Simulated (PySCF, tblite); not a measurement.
Isomers of C4H6F3S (doublet state), one GFN2-xTB conformer each. Single-point energies are computed at B3LYP/pcH-1 (PySCF, gas phase, no added dispersion term), electronic only. GFN2-xTB treats the open shell by occupation alone, and not every SCF solution was tested for stability.

Question: Rank them by B3LYP/pcH-1 energy, lowest first (kJ/mol).
A. `[CH3:1][S:2][C:3]([CH3:4])[C:5]([F:6])([F:7])[F:8]` (doublet state) with C1–S2–C3–C4 171°
B. `[CH2:1][C@@H:2]([S:3][CH3:4])[C:5]([F:6])([F:7])[F:8]` (doublet state) with H–C1–C2–S3 77° and -90°, C1–C2–S3–C4 68°

Answer: A (0.0), B (48.6).

GFN2-xTB itself gives, in the same order: 0.0, 70.5. Both levels put the same isomer lowest.

Q: What happens when harmonic zero-point energies from GFN2-xTB frequencies are added?

A: 
| SMILES | ZPE (kJ/mol) | electronic (kJ/mol) | with ZPE (kJ/mol) |
| --- | --- | --- | --- |
| CS[C](C)C(F)(F)F | 243.9 | 0.0 | 0.0 |
| [CH2][C@@H](SC)C(F)(F)F | 240.2 | 48.6 | 44.9 |

The zero-point energies span 3.7 kJ/mol. The order is unchanged.

Wall-clock times with 14 atoms in the input: PySCF (2 runs), 65 to 89 s each. They ran on one thread of Arm Neoverse V2. The times give a sense of scale. The hosts were shared, so the times are rough.
